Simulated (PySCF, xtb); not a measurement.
Ga(F)(OMe)(NH2) (CH₅FGaNO), SMILES C[O][Ga]([NH2])[F]. Other conformers were not sampled.

Harmonic wavenumbers (cm⁻¹) from GFN2-xTB run with xtb at its own minimum, in rising order: 68, 68, 103, 125, 148, 171, 229, 418, 480, 512, 599, 685, 1045, 1121, 1124, 1404, 1423, 1467, 1468, 2926, 2949, 2958, 3351, 3386.

Question: What does B3LYP-D3(BJ)/def2-SVP in PySCF give at its own minimum? (The exact figures need the calculation; the answer reports its results.)

Answer: 21, 85, 100, 157, 175, 225, 261, 340, 611, 706, 742, 750, 1130, 1173, 1197, 1470, 1476, 1480, 1511, 2965, 3024, 3074, 3584, 3690. Paired by order, the mean absolute difference is 82 cm⁻¹ and the zero-point energies are 40.4 and 42.8 kcal/mol.
